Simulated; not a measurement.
Results of a calculation; reference values are marked as such.
Au3+, configuration [Xe] 4f14 5d8. Code: a radial shooting solver on a logarithmic mesh with Libxc functionals. Model: scalar-relativistic Kohn-Sham, SCAN, spin-polarised, spherical densities, finite nucleus; open shells are filled with parallel spins first (spin-orbit coupling, left out, can overturn this in heavy ions); meta-GGA in the generalised Kohn-Sham scheme; Fermi nuclear charge, rms radius 5.4371 fm.

Unscreened Slater integrals over Kohn-Sham orbitals (eV). They are taken over the spin-up orbitals.

F0(5d,5d): 17.273
F2(5d,5d): 9.0434
F4(5d,5d): 6.0202
F0(5d,5p): 19.477
F2(5d,5p): 9.7605
G1(5d,5p): 11.803
G3(5d,5p): 7.3299
F0(5d,4f): 22.251
F2(5d,4f): 5.2850
F4(5d,4f): 2.4719
G1(5d,4f): 1.7039
G3(5d,4f): 1.6242
G5(5d,4f): 1.3051
F0(5p,5p): 22.999
F2(5p,5p): 12.426
F0(5p,4f): 28.327
F2(5p,4f): 8.7843
G2(5p,4f): 3.3086
G4(5p,4f): 2.8075
F0(4f,4f): 49.920
F2(4f,4f): 24.811
F4(4f,4f): 15.804
F6(4f,4f): 11.440

Derived for the open shells (J is the average intra-shell exchange parameter used in DFT+U). 5d: Racah B = F2/49 - 5 F4/441 = 0.1163 eV, C = 35 F4/441 = 0.4778 eV, C/B = 4.11, F4/F2 = 0.666, J = (F2 + F4)/14 = 1.076 eV.

Cost: the run behind this took 0.33 s of wall time on one thread (processor not recorded).
